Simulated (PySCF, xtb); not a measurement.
CF3O2S, SMILES C(F)([S](=O)=O)(F)F, multiplicity 2.

Harmonic wavenumbers (cm⁻¹) from xtb 6.7.1 with GFN2-xTB at its own minimum, in rising order: 33, 113, 134, 202, 255, 356, 459, 461, 473, 601, 997, 1099, 1143, 1165, 1210.

Q: What does PBE0-D3(BJ)/def2-SVP in PySCF give at its own minimum? (Estimate from the structure and the level; the computed values follow.)

A: 41, 170, 204, 280, 337, 443, 483, 560, 567, 767, 1076, 1137, 1268, 1320, 1334. Paired by order, the mean absolute difference is 86 cm⁻¹ and the zero-point energies are 12.4 and 14.3 kcal/mol.
